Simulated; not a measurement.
Ca+, configuration [Ar] 4s1 (the NIST ground configuration). Calculated with a radial shooting solver on a logarithmic mesh with Libxc functionals: non-relativistic Kohn-Sham, TPSS, spin-unpolarised, spherical densities, point nucleus; meta-GGA in the generalised Kohn-Sham scheme.

Unscreened Slater integrals over Kohn-Sham orbitals (cm^-1). Empty in this configuration: 3d.

\begin{tabular}{lr}
integral & value \\ \hline
F0(4s,4s) & 53839 \\
F0(4s,3p) & 68631 \\
G1(4s,3p) & 4501.3 \\
F0(4s,3s) & 69149 \\
G0(4s,3s) & 3047.7 \\
F0(4s,2p) & 73719 \\
G1(4s,2p) & 1512.1 \\
F0(4s,3d) & 64790 \\
G2(4s,3d) & 13456 \\
F0(3p,3p) & 156710 \\
F2(3p,3p) & 78801 \\
F0(3p,3s) & 163160 \\
G1(3p,3s) & 108560 \\
F0(3p,2p) & 213460 \\
F2(3p,2p) & 39183 \\
G0(3p,2p) & 15352 \\
G2(3p,2p) & 15723 \\
F0(3p,3d) & 125220 \\
F2(3p,3d) & 56343 \\
G1(3p,3d) & 69863 \\
G3(3p,3d) & 41427 \\
F0(3s,3s) & 170470 \\
F0(3s,2p) & 226650 \\
G1(3s,2p) & 17620 \\
F0(3s,3d) & 129090 \\
G2(3s,3d) & 51367 \\
F0(2p,2p) & 611320 \\
F2(2p,2p) & 285980 \\
F0(2p,3d) & 152830 \\
F2(2p,3d) & 21014 \\
G1(2p,3d) & 13174 \\
G3(2p,3d) & 7423.4 \\
F0(3d,3d) & 105160 \\
F2(3d,3d) & 46822 \\
F4(3d,3d) & 28793 \\
\end{tabular}

Timing: the calculation behind this took 0.09 s on one thread (processor not recorded).
